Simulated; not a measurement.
Species: the technetium ion Tc3+. Configuration: [Kr] 4d4 (the NIST ground configuration).

Method: non-relativistic Kohn-Sham, PBEsol, spin-unpolarised, spherical densities, point nucleus; relativity is left out, which matters for an element this heavy; computed with a radial shooting solver on a logarithmic mesh with Libxc functionals.

Energy parts (hartree):
| part | energy |
|---|---|
| total | -4202.23236 |
| kinetic | 4200.14938 |
| electron-nucleus | -9958.43471 |
| Hartree | 1678.79580 |
| exchange-correlation | -122.74284 |

Orbitals (lengths in bohr, moments of r in powers of bohr; r(max) is where P^2 peaks; r(90%) holds 90 % of the orbital's charge):
1s: occ. 2; eigenvalue (hartree) -747.4154; <r^4> 7.173e-06; r(90%) 0.0631; r(max) 0.02346
2s: occ. 2; eigenvalue (hartree) -105.7565; <r^4> 0.001352; r(90%) 0.238; r(max) 0.1309
2p: occ. 6; eigenvalue (hartree) -97.74801; <r^4> 0.0009040; r(90%) 0.215; r(max) 0.1029
3s: occ. 2; eigenvalue (hartree) -19.28461; <r^4> 0.06743; r(90%) 0.630; r(max) 0.3837
3p: occ. 6; eigenvalue (hartree) -16.17428; <r^4> 0.06926; r(90%) 0.636; r(max) 0.3707
3d: occ. 10; eigenvalue (hartree) -10.45908; <r^4> 0.06928; r(90%) 0.635; r(max) 0.3113
4s: occ. 2; eigenvalue (hartree) -3.65347; <r^4> 2.592; r(90%) 1.57; r(max) 0.9717
4p: occ. 6; eigenvalue (hartree) -2.73571; <r^4> 3.764; r(90%) 1.72; r(max) 1.029
4d: occ. 4; eigenvalue (hartree) -1.30705; <r^4> 12.32; r(90%) 2.32; r(max) 1.226
5s: occ. 0; eigenvalue (hartree) -0.98707; <r^4> 90.44; r(90%) 3.81; r(max) 2.426
5p: occ. 0; eigenvalue (hartree) -0.77154; <r^4> 157.0; r(90%) 4.37; r(max) 2.773

The highest occupied level is 4d at -35.567 eV. The electron density at the nucleus is 5.546e+04 e/bohr^3. The density falls to 0.001 e/bohr^3 at r = 3.24 bohr.

The calculation behind this took 0.11 s of wall time on one thread (processor not recorded).
